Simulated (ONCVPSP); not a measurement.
Debugging a pseudopotential input (technetium, ONCVPSP 4.0.1)

Command:

```bash
oncvpspr.x < Tc.dat > Tc.out
```

Input:

```
# ATOM AND REFERENCE CONFIGURATION
# atsym  z   nc   nv     iexc    psfile
  Tc 43.00    7    3  -109134      upf
#
#   n    l    f
    1    0    2.00
    2    0    2.00
    2    1    6.00
    3    0    2.00
    3    1    6.00
    3    2   10.00
    4    0    2.00
    4    1    6.00
    4    2    6.00
    5    0    0.00
#
# PSEUDOPOTENTIAL AND OPTIMIZATION
# lmax
    2
#
#   l,   rc,      ep,       ncon, nbas, qcut
    0    3.10    0.00    3    8    2.00
    1    1.60    0.00    4    9    9.70
    2    2.30    0.00    4    8    7.80
#
# LOCAL POTENTIAL
# lloc, lpopt,  rc(5),   dvloc0
    4    5    1.25    0.00
#
# VANDERBILT-KLEINMAN-BYLANDER PROJECTORs
# l, nproj, debl
    0    3    3.10
    1    2    3.60
    2    1    1.90
#
# MODEL CORE CHARGE
# icmod, fcfact, rcfact
    2    0.50    0.80
#
# LOG DERIVATIVE ANALYSIS
# epsh1, epsh2, depsh
   -3.00    5.00    0.02
#
# OUTPUT GRID
# rlmax, drl
    6.00    0.01
#
# TEST CONFIGURATIONS
# ncnf
    4
# nvcnf
#   n    l    f
    3
    4    1    6.00
    4    2    5.00
    5    0    2.00
#
    3
    4    1    6.00
    4    2    5.00
    5    0    1.00
#
    3
    4    1    6.00
    4    2    5.00
    5    0    0.00
#
    4
    4    1    6.00
    4    2    5.00
    5    0    0.00
    5    1    2.00
#
```

This is an input that runs to its end, with one change: occupation of the last valence shell set to 0.00. The unchanged file is no sound one. Note: no bound ghost flagged; GHOST(+) flagged for s at 21.7 eV, s at 196.1 eV.

Problem. How does the run end?

Solution. The program refuses the input: "test_data: f <= 0.0, reference configuration line 10".

```
ONCVPSP  (Optimized Norm-Conservinng Vanderbilt PSeudopotential)
relativistic version 4.0.1

test_data: f <= 0.0, reference configuration line  10
ERROR: test_data found   1 ERROR; stopping
```
